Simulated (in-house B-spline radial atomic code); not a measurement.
# RPA and G0W0 on SCAN: the livermorium ion Lv⁵⁺

Configuration [Rn] 5f14 6d10 7s1, highest spin, mean-field start SCAN. Computed with an all-electron radial atomic-structure program (B-spline basis): all electrons, scalar-relativistic (spin-free one-electron X2C), finite nucleus, each spin shell either full or empty, empty states to l = 9 with an (l + 1/2)⁻⁴ tail; G0W0 by contour deformation at full frequency.

The configuration is carried over from the isoelectronic series.

Without the two-electron picture change, the correlation of inner shells comes somewhat too large for so heavy an element.

Command:
```bash
python run_gw.py task.json out
```
Settings (radii: box in bohr, nucleus in fm):
```
Z                        116
electrons                111
configuration            [Rn] 5f14 6d10 7s1
hamiltonian              x2c
method                   scan,scan
lmax                     9
rms_radius               6.12259
spin_polarised           True
box_radius               10.43
intervals                66
```

Cost of the run: 20 s on 1 thread of Arm Neoverse N1 (shared host).

Energies (hartree):

| term | value |
| --- | --- |
| mean-field total | -51789.67414 |
| Hartree-Fock functional on these orbitals | -51772.02752 |
| direct second order | -12.449 |
| second-order exchange | 2.9803 |
| SOSEX correction | 2.8393 |

(1) What is the RPA correlation energy, and what remains with SOSEX?

Quasi-particle levels (eV):

```json
{"level": "7s up", "occupied": "yes", "mean field": "-69.01", "Σx - vxc": "-4.45", "Σc": "?", "QP weight": "?", "G0W0": "?"}
{"level": "6d down", "occupied": "yes", "mean field": "-76.73", "Σx - vxc": "-6.76", "Σc": "-0.42", "QP weight": "0.852", "G0W0": "-83.92"}
{"level": "7s down", "occupied": "no", "mean field": "-67.57", "Σx - vxc": "7.71", "Σc": "-2.92", "QP weight": "0.961", "G0W0": "-62.78"}
```

G0W0 = mean field + (Σx - vxc) + Σc, with Σc (partial-wave tail included) taken at the quasi-particle energy. Only the outer levels were computed. Levels of low weight are left out.

(2) Where does G0W0 put 7s up?

Answers

(1) RPA gives -11.066 hartree (-2.71 eV per electron); RPA + SOSEX gives -8.2268, and the second-order doubles -9.4691 hartree (no singles). RPA lacks exchange-type terms and so overcorrelates at short range.

(2) At -75.19 eV, with Σc = -1.73 eV and a quasi-particle weight of 0.951.
